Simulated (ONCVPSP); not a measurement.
Pseudopotentials across the periodic table

Generated with ld1.x 7.5 (TM, RRKJ, ultrasoft, PAW), atompaw 4.2 or ONCVPSP 4.0.1. The cutoff is in Ry: for ld1.x and atompaw files where the sum of valence levels is converged to 10 mRy in a Bessel basis, for ONCV files where the hardest occupied wave has 1 mHa per electron of residual kinetic energy. The error is the largest all-electron minus pseudo excitation energy over each file’s own test configurations (ionisations up to +4, promotions, holes and added fractions of an electron), all of which were solved. The labels leave out finer settings (local radius, basis sizes, second energies), which also bear on the numbers. Spin-polarised tests are not counted. The rows are a selection from randomly drawn settings: files with unsolved tests, undetermined cutoffs or missed reference levels are left out.

A true bound ghost makes a file unfit for plane-wave use even where its test errors are small: the radial tests pick states by their node count and pass the ghost by.

| element | potential | cutoff (Ry) | largest error (meV) | bound ghosts |
| --- | --- | --- | --- | --- |
| Mn | ONCV, PBEsol, scalar-relativistic, rc 2.55/2.60/1.75 (spd), local smoothed, core correction no, reference 3d5 4s2, qcut 3.1/3.8/10.5, projectors 2/2/3 | 79 | +110 | none |
| Pd | ONCV, PW91, scalar-relativistic, rc 1.10/1.70/1.60 (spd), local smoothed, core correction yes, reference 4s2 4p6 4d9.5, qcut 6.9/9/10.4, projectors 2/2/3 | 234 | -0.8 | none |
| Ag | ONCV, PBE, scalar-relativistic, rc 1.15/1.45/1.15 (spd), local d, core correction no, reference 4s2 4p6 4d10 5s0.5, qcut 8.1/10.7/8.3, projectors 2/3/0 | 72 | -56 | none |
| Bi | ONCV, PBE, fully relativistic, rc 1.35/1.40/1.65/1.35 (spdf), local smoothed, core correction yes, reference 5s2 5p6 5d10 6s2 6p3, qcut 8.4/10.2/8.4/9, projectors 2/2/2/2 | 82 | -3.2 | s |
| Pu | ONCV, PBEsol, fully relativistic, rc 2.65/2.55/2.25/1.80 (spdf), local smoothed, core correction yes, reference 5f6 6s2 6p6 7s1, qcut 5.4/5.7/4.1/7.7, projectors 2/2/3/1 | 60 | +59 | s, p3/2 |

Task: Fill in the row for Nb: ONCV, PBEsol, non-relativistic, rc 2.25/1.70/1.70 (spd), local d, core correction no, reference 4s2 4p6 4d4 5s1, qcut 6.4/8.2/10.6, projectors 2/1/0.

Result: cutoff 38 Ry, largest error +5.2 meV, bound ghosts: none.

Task: Fill in the row for Te: ONCV, LDA (Perdew-Zunger), scalar-relativistic, rc 1.00/1.15/1.35 (spd), local smoothed, core correction yes, reference 4s2 4p6 4d10 5s1 5p5, qcut 10.8/13/14, projectors 2/2/2.

Result: cutoff 127 Ry, largest error -11 meV, bound ghosts: none.

Task: Fill in the row for Ce: ONCV, LDA (Perdew-Zunger), scalar-relativistic, rc 2.20/2.25/3.75/1.00 (spdf), local smoothed, core correction no, reference 4f1 5s2 5p6 5d1 6s1, qcut 6.5/6.7/5.1/18, projectors 2/1/2/1.

Result: cutoff 263 Ry, largest error +189 meV, bound ghosts: s, p.

Cost: 8 timed runs behind this needed 2.8 to 17 s of wall time each (median 5 s), on one thread (processor not recorded).
